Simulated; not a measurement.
All-electron atom: S VI in [He] 2s2 2p5.75 3s1 3d0.25 (fractional occupations, a model configuration). Calculated with a radial shooting solver on a logarithmic mesh with Libxc functionals: non-relativistic Kohn-Sham, LDA (Slater exchange, Perdew-Wang correlation), spin-polarised, spherical densities, point nucleus; open shells are filled with parallel spins first.

Local quantities along the radius. ELF = 1/(1 + alpha^2) is the electron localisation function; alpha = (tau - tau_W)/tau_unif compares the Pauli kinetic energy density with that of the uniform gas (summed over spins); -r V(r) is the screened charge that the Kohn-Sham potential of spin up presents (atomic units); r v_xc is r times the local exchange-correlation potential of spin up (hartree bohr).

r (bohr)    ELF     alpha  -r V(r)    r v_xc
0.003528  1.000  0.009519    15.85  -0.04696
0.004449  1.000  0.009904    15.81  -0.05865
0.005656  1.000   0.01043    15.76  -0.07361
0.00719   1.000   0.01115    15.69  -0.09207
0.009067  1.000   0.01209    15.61   -0.1138
0.01153   1.000   0.01345    15.51   -0.1410
0.01454   1.000   0.01533    15.38   -0.1723
0.01848   1.000   0.01821    15.21   -0.2101
0.0233    0.999   0.02250    15.01   -0.2519
0.02963   0.999   0.02972    14.74   -0.2998
0.03766   0.998   0.04237    14.43   -0.3505
0.0475    0.996   0.06536    14.05   -0.3994
0.06038   0.987    0.1147    13.60   -0.4455
0.07614   0.953    0.2233    13.09   -0.4807
0.0968    0.801    0.4981    12.49   -0.5042
0.1231    0.446     1.115    11.81   -0.5181
0.1552    0.232     1.821    11.08   -0.5403
0.1973    0.280     1.604    10.28   -0.5983
0.2488    0.549    0.9059    9.470   -0.6881
0.3163    0.785    0.5230    8.619   -0.7826
0.4021    0.862    0.4001    7.817   -0.8393
0.5071    0.849    0.4219    7.151   -0.8329
0.6446    0.673    0.6973    6.603   -0.7608
0.8129    0.237     1.794    6.210   -0.6684
1.033     0.155     2.339    5.958   -0.6341
1.303     0.536    0.9304    5.821   -0.6528
1.657     0.689    0.6720    5.692   -0.6277
2.106     0.352     1.356    5.534   -0.5172
2.656     0.044     4.687    5.364   -0.3612
3.377     0.002     24.88    5.207   -0.2062
4.258     0.000     162.3    5.098  -0.09843

On this mesh the ELF has minima near r = 0.17, 0.92 bohr, which separate the shells, and maxima near 0.45 (0.87), 1.7 (0.69).

Timing: the calculation behind this took 0.09 s (wall time) on one thread (processor not recorded).
